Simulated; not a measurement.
All-electron atom: the potassium ion K9+ in [Ne].

All-electron calculation, scalar-relativistic Kohn-Sham, PBE, spin-unpolarised, spherical densities, point nucleus. Program: a radial shooting solver on a logarithmic mesh with Libxc functionals.

Energy parts (Ry):
total: -1147.32451
kinetic: 1154.92911
electron-nucleus: -2571.98723
Hartree: 326.27856
exchange-correlation: -56.54495

Orbitals (lengths in bohr, moments of r in powers of bohr; <r^-3> diverges for s and p1/2):
orbital  occ.  eigenvalue (Ry)     <r^2>  <r^-3>
1s          2        -274.0710  0.008825       -
2s          2        -40.12681    0.1728       -
2p          6        -34.85975    0.1456   160.1
3s          0        -13.62210     1.190       -
3p          0        -12.18297     1.237   30.20

The highest occupied level is 2p at -474.29 eV. Summed over all electrons, <r^2> = 1.237 bohr^2, which gives a Langevin (diamagnetic) susceptibility term of -0.98 x 10^-6 cm^3/mol. The density falls to 0.001 e/bohr^3 at r = 1.24 bohr. For comparison, the ionisation energy in NIST's Atomic Spectra Database is 503.7 eV (semi-empirical). In exact Kohn-Sham theory the highest level is minus the ionisation energy, but local and semilocal functionals leave it too shallow, through self-interaction and a potential that decays too fast; potentials with the right tail come closer.

Time and hardware: the run behind this took 0.05 s of wall time on one thread (processor not recorded).
